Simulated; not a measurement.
All-electron atom: Am I in [Rn] 5f7 7s2.

Method: Dirac Kohn-Sham, XLYP, spin-unpolarised, spherical densities, finite nucleus; open shells are shared between the two j in proportion to 2j + 1; Fermi nuclear charge, rms radius 5.9048 fm; computed with a radial shooting solver on a logarithmic mesh with Libxc functionals.

Energy parts (Ry):
| part | energy |
|---|---|
| total | -60997.6381 |
| kinetic | 75930.6321 |
| electron-nucleus | -158564.4899 |
| Hartree | 22658.0975 |
| exchange-correlation | -1021.8778 |

Orbitals (lengths in bohr, moments of r in powers of bohr; r(max) is where P^2 peaks):
\begin{tabular}{lrrrrrr}
orbital & occ. & eigenvalue (Ry) & <1/r> & r(max) & <r^4> & <r^2> \\ \hline
1s1/2 & 2 & -9194.236 & 129.8 & 0.007663 & 1.652e-07 & 0.0002391 \\
2s1/2 & 2 & -1738.379 & 33.07 & 0.04622 & 0.00002203 & 0.003502 \\
2p1/2 & 2 & -1680.317 & 33.08 & 0.03265 & 0.00001244 & 0.002391 \\
2p3/2 & 4 & -1349.898 & 23.66 & 0.04198 & 0.00002483 & 0.003552 \\
3s1/2 & 2 & -443.2632 & 11.99 & 0.1307 & 0.0007822 & 0.02267 \\
3p1/2 & 2 & -416.3159 & 11.91 & 0.1206 & 0.0006578 & 0.02027 \\
3p3/2 & 4 & -339.5449 & 9.417 & 0.1391 & 0.001087 & 0.02635 \\
3d3/2 & 4 & -296.5245 & 9.321 & 0.1067 & 0.0006822 & 0.01969 \\
3d5/2 & 6 & -281.2295 & 8.835 & 0.1115 & 0.0007862 & 0.02130 \\
4s1/2 & 2 & -114.9387 & 5.146 & 0.2903 & 0.01562 & 0.1044 \\
4p1/2 & 2 & -102.5765 & 5.040 & 0.2857 & 0.01574 & 0.1036 \\
4p3/2 & 4 & -82.23736 & 4.183 & 0.3212 & 0.02473 & 0.1304 \\
4d3/2 & 4 & -62.48219 & 4.007 & 0.3084 & 0.02545 & 0.1287 \\
4d5/2 & 6 & -58.78072 & 3.836 & 0.3184 & 0.02878 & 0.1370 \\
4f5/2 & 6 & -32.77610 & 3.581 & 0.2688 & 0.02900 & 0.1282 \\
4f7/2 & 8 & -31.78493 & 3.517 & 0.2731 & 0.03076 & 0.1322 \\
5s1/2 & 2 & -25.76865 & 2.308 & 0.5979 & 0.2705 & 0.4396 \\
5p1/2 & 2 & -20.83238 & 2.197 & 0.6129 & 0.3196 & 0.4736 \\
5p3/2 & 4 & -15.82614 & 1.875 & 0.6853 & 0.5083 & 0.5967 \\
5d3/2 & 4 & -8.56495 & 1.653 & 0.7344 & 0.8345 & 0.7435 \\
5d5/2 & 6 & -7.81955 & 1.587 & 0.7578 & 0.9592 & 0.7961 \\
5f5/2 & 3 & -0.21425 & 1.023 & 0.9488 & 15.48 & 2.319 \\
5f7/2 & 4 & -0.12967 & 0.9849 & 0.9690 & 23.01 & 2.632 \\
6s1/2 & 2 & -3.69381 & 0.9631 & 1.267 & 6.757 & 2.160 \\
6p1/2 & 2 & -2.26332 & 0.8490 & 1.381 & 11.33 & 2.739 \\
6p3/2 & 4 & -1.48564 & 0.7065 & 1.589 & 22.11 & 3.781 \\
6d3/2 & 0 & -0.10070 & 0.3789 & 2.370 & 590.8 & 15.83 \\
6d5/2 & 0 & -0.07141 & 0.3410 & 2.565 & 988.1 & 20.14 \\
7s1/2 & 2 & -0.27975 & 0.3073 & 3.413 & 583.9 & 19.02 \\
7p1/2 & 0 & -0.09442 & 0.2176 & 4.553 & 2573 & 38.42 \\
7p3/2 & 0 & -0.05861 & 0.1780 & 5.581 & 5541 & 56.39 \\
\end{tabular}

The highest occupied level is 5f7/2 at -1.764 eV. The electron density at the nucleus is 7.887e+06 e/bohr^3.

Run on one thread of a shared host, so times are rough (Intel(R) Xeon(R) Platinum 8259CL CPU @ 2.50GHz): 0.34 s of CPU time, 0.34 s wall, 16 iterations on 2440 mesh points.
